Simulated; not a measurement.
Reactions of CH8AlBGe (`[CH3][GeH2][BH][AlH2]`).

Isolated molecules relaxed with PBE0-D4/def2-TZVP; ΔE leaves out vibrations. CCSD(T)/CBS is the MP2 limit (def2-TZVPP, def2-QZVPP) plus CCSD(T) − MP2 in def2-TZVPP, frozen cores. This one scheme is used for every species. Triplets are unrestricted, without spin–orbit coupling. For Ge outer-core shells are correlated without core-valence functions, which leaves a few kJ/mol of doubt a bond. Scalar relativity is left out up to krypton. One conformer a species, not always the lowest.

**Question.** Order these by ΔE at CCSD(T)/CBS, lowest first. (Estimate.)
A. `[CH3][GeH2][BH][AlH2]` + `CC(C)(C)O` → `CC(C)(C)[O][AlH2]` + `[BH2][GeH2][CH3]`
B. `[CH3][GeH2][BH][AlH2]` + HCl → `[AlH2][BH]Cl` + `[CH3][GeH3]`
C. `[CH3][GeH2][BH][AlH2]` + `C[SiH2]O` → `C[SiH2][O][GeH2][CH3]` + `[BH2][AlH2]`
D. `[CH3][GeH2][BH][AlH2]` → `[AlH2][BH][GeH3]` + `[CH2]` (triplet)
E. `[CH3][GeH2][BH][AlH2]` + H–F → `F[BH][AlH2]` + `[CH3][GeH3]`
F. `[CH3][GeH2][BH][AlH2]` + `CCSC` → `C[S][GeH2][CH3]` + `CC[BH][AlH2]`
G. `[CH3][GeH2][BH][AlH2]` + `FC1(F)CO1` → `FC1(F)O[CH]1[AlH2]` + `[BH2][GeH2][CH3]`

**Answer.** A (-1.58 eV), E (-1.27 eV), B (-0.97 eV), F (-0.86 eV), C (-0.43 eV), G (-0.16 eV), D (+4.81 eV).

Largest T1 diagnostic: 0.014, for `F[BH][AlH2]`.

Wall-clock times of runs on species here: PBE0-D4/def2-TZVP vibrational analysis (14 runs), 1.2 s to 3.8 min each. They ran on 2 to 4 threads of various AMD EPYC, Arm Neoverse and Intel Xeon processors (where recorded). Some shared hosts; development build.
